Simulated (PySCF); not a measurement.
C$_{5}$H$_{15}$NSi, charge +1, doublet, at a GFN2-xTB geometry (a state made from the parent by changing its charge; the spin is typed, not shown lowest). Base run: PySCF with HF/STO-3G.

Input for PySCF:
```python
from pyscf import gto, scf

mol = gto.M(
    atom='''
C     1.666317   -1.077352    0.994448
N     1.084801   -0.233620    0.010389
C     1.988858    0.267859   -0.963567
Si   -0.643240    0.180769    0.016329
C    -1.417057   -1.242761   -1.028092
C    -1.252987    0.100389    1.813155
C    -0.851837    1.854162   -0.853508
H     0.900543   -1.563088    1.591277
H     2.310076   -1.831050    0.532774
H     2.306869   -0.494861    1.668099
H     2.593972   -0.539119   -1.386788
H     1.458128    0.783268   -1.757709
H     2.693758    0.972436   -0.505498
H    -1.225679   -2.207675   -0.571034
H    -2.488698   -1.086390   -1.078512
H    -1.016278   -1.244536   -2.036026
H    -0.595008    0.641151    2.487629
H    -1.353438   -0.916512    2.181685
H    -2.235210    0.559141    1.879497
H    -1.855895    2.229021   -0.676858
H    -0.724266    1.790830   -1.930569
H    -0.156890    2.598159   -0.473904
''',
    basis='sto-3g',
    charge=1,
    spin=1,
    verbose=3,
)

mf = scf.UHF(mol)
mf.kernel()
```

Variants of this job, named by their change:

```
change                                         ΔE vs base (mEh)  fitting functions
---------------------------------------------  ----------------  -----------------
base                                                      0.000                  -
only_dfj = on; auxbasis = def2-universal-jfit            -3.741                510
auxbasis = cc-pvtz-ri                                     5.189               1058
auxbasis = even-tempered beta=3.0                       -13.295                294
auxbasis = def2-universal-jkfit                          -1.010                850
auxbasis = cc-pvtz-jkfit                                 -0.032               1045
auxbasis = even-tempered beta=1.6                        -4.458                642
auxbasis = def2-svp-ri                                    145.0                560
auxbasis = cc-pvdz-jkfit                                  0.134                877
auxbasis = autoaux                                       -4.727                603
```

A fitting set is made for a task (jfit for Coulomb, jkfit for Coulomb and exchange, ri for correlation) and for a family of orbital bases.

Open shells are given as the SCF converged; they aren't shown to be the lowest states, and a large step between rows can be another state.
